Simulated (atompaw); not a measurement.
## Building the PAW (atompaw) potential for Au (PBE, non-relativistic).

atompaw 4.2.0.5 input, output lines left out:

```
Au 79
GGA-PBE loggrid 2001 logderivrange -3 5 201
6 6 5 4 0 0
6 0 0.75
6 1 0
0 0 0
c
c
c
c
c
v
c
c
c
c
v
c
c
v
c
2
2.10 1.55 2.05 1.25
y
-0.05
n
y
0.6
n
y
0.55
n
custom polynom2 7 10 vanderbiltortho sinc
bessel
2.10
2.10
2.10
1.20
1.65
2.10
```

All-electron outer shells of the reference configuration (PBE, non-relativistic, ld1.x):

```json
{"shell": "5p", "level (eV)": "-56.08", "outermost node (bohr)": "0.54", "outermost maximum (bohr)": "0.99"}
{"shell": "5d", "level (eV)": "-9.89", "outermost node (bohr)": "0.56", "outermost maximum (bohr)": "1.20"}
{"shell": "6s", "level (eV)": "-5.65", "outermost node (bohr)": "1.24", "outermost maximum (bohr)": "2.67"}
{"shell": "6p", "level (eV)": "-2.03", "outermost node (bohr)": "1.38", "outermost maximum (bohr)": "3.64"}
```

Results:

```
Cutoffs needed                                           : 70 Ry and 260 Ry (the cutoffs (Ry, on a coarse ladder) from which the occupation-weighted sum of valence levels, in a spherical-Bessel basis at the reference potential, stays within 10 and 1 mRy of its value at 400 Ry)
Ghost test                                               : ghost states, extra bound levels that the all-electron valence spectrum of the same l lacks: s at -99.9 eV, p at -50.3 eV; a true bound ghost makes a file unfit for plane-wave use (spherical-Bessel basis up to 400 Ry, 20 bohr box)
Lowest eigenvalue of the overlap operator                : 0.02 (p channel)
Overlap eigenvalues printed by atompaw (projector basis) : 0.0921, 0.153, 3.51, 142, 2.96e+03, 5.79e+03
Share of each valence orbital outside the PAW sphere     : 6s 85 %, 6p 96 %, 5d 18 %
```

Generation and tests took about 0.65 s on one core of a shared server CPU.
